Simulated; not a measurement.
```yaml
crystal:
  periodic: [false, false, false]
  atoms:
    - {symbol: N, position_ang: [4.657198, -0.960340, 4.956246]}
    - {symbol: C, position_ang: [2.449937, -0.978649, 3.719011]}
    - {symbol: C, position_ang: [-0.336528, -0.989839, 2.116771]}
    - {symbol: C, position_ang: [-1.384437, 2.115799, 1.538443]}
    - {symbol: C, position_ang: [-1.090054, 2.832225, -1.273340]}
    - {symbol: C, position_ang: [0.186807, 0.384544, -3.074074]}
    - {symbol: C, position_ang: [-0.044906, -2.284100, -1.019605]}
    - {symbol: H, position_ang: [-1.900000, -2.250025, 3.445570]}
    - {symbol: H, position_ang: [-2.147631, 3.542289, 3.285353]}
    - {symbol: H, position_ang: [-1.620691, 4.971333, -2.181966]}
    - {symbol: H, position_ang: [2.473737, 0.886198, -3.654260]}
    - {symbol: H, position_ang: [-0.984803, 0.036677, -5.144652]}
    - {symbol: H, position_ang: [1.798452, -3.803885, -1.210900]}
    - {symbol: H, position_ang: [-2.057102, -3.502210, -1.502590]}
basis:
  gaussian: {orbitals: aug-cc-pVDZ, fitting: {mean_field: def2-universal-jkfit}}
hamiltonian: {xc: {name: revPBE0}}
```

```sh
$ dft run in.yaml --threads 2 --pin off --events-out ev --progress --plain --max-ram 22528MiB --backend cpu
```

Shortened log:

```
Functional definition: revPBE0
653 factors; integrals over basis functions are off by at most 6.1e-1 eV
mean field evaluation 1: about -7697.4510 eV, gradient 1.2e2 eV
mean field evaluation 2: about -7152.0759 eV, gradient 2.7e2 eV
mean field evaluation 4: about -7440.6718 eV, gradient 1.6e2 eV
mean field evaluation 8: about -7749.2334 eV, gradient 1.7e0 eV
mean field evaluation 16: about -7749.5993 eV, gradient 3.7e-1 eV
mean field evaluation 32: about -7749.4508 eV, gradient 3.7e0 eV
mean field evaluation 64: about -7749.5646 eV, gradient 2.4e0 eV
mean field -7749.60018085 eV, -284.7925537787 hartree, gradient 7.1e-6 eV, S^2 0.000000; 7 other end points of the search recorded, 0 dependent functions left out
reference -7749.60033556 eV, -284.7925594641 hartree; 25, 25 occupied and 199, 199 virtual orbitals, 653 factors
Total energy: -7749.60033556 eV, -284.7925594641 hartree
```

Task: What is wrong with this run?

Result: The geometry is stretched to more than twice its size. The calculation finished and met its thresholds. The result belongs to that input, not to the molecule as meant.
